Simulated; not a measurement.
Calculated with an electronic-structure code (gas phase, PBE0-D4/def2-TZVP geometries, no zero-point term in ΔE). CCSD(T)/CBS is the MP2 limit (def2-TZVPP, def2-QZVPP) plus CCSD(T) − MP2 in def2-TZVPP, frozen cores. This one scheme is used for every species. DFT in def2-TZVPP. B3LYP here is the variant with VWN-RPA as its local correlation; programs differ in this. Each species was taken in one conformer, which may not be the lowest.

Consider the formal exchange of groups at a C–C bond: `CC(=O)CC(=O)c1ccccc1` + `CC(C)C=O` → `CC(C)C(=O)CC(=O)c1ccccc1` + `CC=O`.

Question: Is it downhill or uphill in electronic energy at CCSD(T)/CBS, and by how much? (An estimate is asked.)

Answer: The calculation gave: Nearly level: ΔE = 0.0 kcal/mol.

Question: What do these levels give: ωB97X-V, B2PLYP, PBE, B3LYP, MP2/def2-QZVPP, MP2/CBS(def2)? (Estimate.)

Answer: the program gave: ωB97X-V 0.2, B2PLYP 0.6, PBE 1.0, B3LYP 1.1, MP2/def2-QZVPP -0.3, MP2/CBS(def2) -0.2 kcal/mol.

Largest T1 diagnostic among the species: 0.014.

In def2-TZVPP, CCSD(T) changes the Hartree–Fock value by −1.4 kcal/mol (the triples alone add −0.3 kcal/mol) and MP2 changes it by −1.6 kcal/mol. The D4 term adds −1.1 kcal/mol with B3LYP and −0.8 kcal/mol with PBE0; it sums over pairs of atoms, weighted by their polarisabilities, and B3LYP, whose exchange is more repulsive, gets the larger term.

Wall times of runs on species here (7 to 28 atoms): PBE0-D4/def2-TZVPP single point (4 runs), 0.75 to 4.3 s each on 4 to 11 threads, plus one NVIDIA H100 GPU for 2 of the runs; CCSD(T)/def2-TZVPP single point (4 runs), 8.5 s to 2.1 min each on 4 to 11 threads, plus one NVIDIA H100 GPU for 2 of the runs. They ran on various AMD EPYC, Arm Neoverse and Intel Xeon processors. The hosts and some GPUs were shared, and the program was a development build.
